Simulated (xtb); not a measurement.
F3La, triplet, at a GFN2-xTB geometry (such geometries of metal compounds can be far from the true shape) (the ground state of LaF3 is a closed-shell singlet, so the triplet set here is an excited state).

Here is a job for xtb.
```
$ xtb mol.xyz --gfn 0 --uhf 2 --json

# file mol.xyz
4

La     0.00000000    -0.00000000     0.00000000
F     -1.73418446    -1.07254064     0.04451376
F      0.01511140     1.88215686    -0.78547938
F      1.71907306    -0.80961621     0.74096562
```

### Question
What does this run give for the partial charges in atom order, total energy?

### Answer

```
Item                                                           Result
-----------------------------  --------------------------------------
partial charges in atom order  La1 1.09, F2 -0.36, F3 -0.36, F4 -0.36
total energy                                              -12.9115 Eh
```
